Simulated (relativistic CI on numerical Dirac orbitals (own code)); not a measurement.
Forbidden transitions in Cf⁸⁴⁺

Method of calculation: Dirac-Coulomb-Breit CI, orbitals from a KLI potential per configuration, a model potential for QED, unscaled Slater integrals (own radial code, finite nucleus).

Configuration list (outside the closed core [Ne]): 3s2.3p2, 3s2.3p.3d, 3s.3p3, 3s2.3d2, 3p4, 3s.3p2.3d, 3p2.3d2, 3s.3p.3d2, 3p3.3d, 3s2.3d.4s, 3s2.3d.4p, 3s2.3p.4s, 3s.3p.3d.4s, 3s2.3p.4p, 3p3.4s, 3s.3p.3d.4p, 3s2.3p.4d, 3p3.4p, 3s2.3p.4f, 3s.3p2.4s, 3p2.3d.4s, 3p2.3d.4p, 3s.3p2.4p, 3s.3p2.4d, 3s.3p2.4f, 3s2.4s2, 3s2.3p.5s, 3s2.4s.4p, 3s2.3p.5p, 3s2.3p.5d, 3s2.3p.5f, 3s2.4p2, 3s2.3p.5g, 3s.3p.4s2, 3s.3p.4s.4p, 3s.3p2.5s. Levels of other configurations are missing.

```tsv
λ vac (nm)	Lower	Upper	Type	A (s⁻¹)	log gf
0.59473	3s.3p2.3d 3D_2 [9]	3p2.3d2 3P_0 [91]	E2	1.57e+10	-4.08
0.60603	3s.3p2.3d 3D_2 [9]	3p2.3d2 3F_2 [83]	E2	9.89e+09	-3.56
0.60843	3s2.3p2 3P_0 [1]	3s.3p2.3d 3D_2 [9]	E2	5.04e+09	-3.85
0.61471	3s2.3p2 1D_2 [3]	3s.3p2.3d 3G_4 [31]	E2	3.89e+09	-3.70
0.83491	3s2.3p2 3P_1 [2]	3s2.3p2 1S_0 [15]	M1	2.70e+10	-3.55
0.84177	3s2.3p2 1D_2 [3]	3s2.3p2 1S_0 [15]	E2	3.12e+09	-4.48
0.85168	3s2.3p2 3P_1 [2]	3s2.3p2 3P_2 [14]	M1	1.29e+10	-3.15
0.85882	3s2.3p2 1D_2 [3]	3s2.3p2 3P_2 [14]	E2	2.02e+09	-3.95
0.85882	3s2.3p2 1D_2 [3]	3s2.3p2 3P_2 [14]	M1	1.28e+10	-3.15
0.85892	3s2.3p2 3P_0 [1]	3s2.3p2 1D_2 [3]	E2	1.14e+09	-4.20
0.86618	3s2.3p2 3P_0 [1]	3s2.3p2 3P_1 [2]	M1	1.68e+10	-3.25
0.87160	3s2.3p.3d 3P°_2 [10]	3s2.3p.3d 3F°_4 [35]	E2	8.33e+08	-4.07
0.87382	3s2.3p.3d 3F°_3 [11]	3s2.3p.3d 3F°_4 [35]	M1	1.28e+10	-2.88
0.88184	3s.3p2.3d 3D_3 [12]	3s.3p2.3d 3G_5 [51]	E2	1.06e+09	-3.87
0.88778	3s.3p2.3d 3D_1 [8]	3s.3p2.3d 5D_0 [27]	M1	1.36e+10	-3.79
0.90318	3s.3p2.3d 3D_3 [12]	3s.3p2.3d 5D_4 [48]	M1	1.33e+10	-2.83
```

Terms are leading LS components. Brackets give the number of a level in order of energy, since labels repeat. The list gives strong lines, with weight on those to low levels, among the lowest 400 of 1108 levels, so that lines to higher ones, which can be the strongest, are missing. Levels whose partners in the same complex of configurations lie outside the list can be far off, and so can their lines. Rates are taken at the computed energies, electric ones in the length gauge.

At this charge energies of transitions that change n are usually good to better than 1 %, and those within a shell (Δn = 0) to a few per cent.

LS names give the leading component of a level, which can be under half, so a name can repeat, a term be missing and a line seem to break the LS rules.

The run behind this took 3.5 s (wall time) on one thread (processor not recorded).
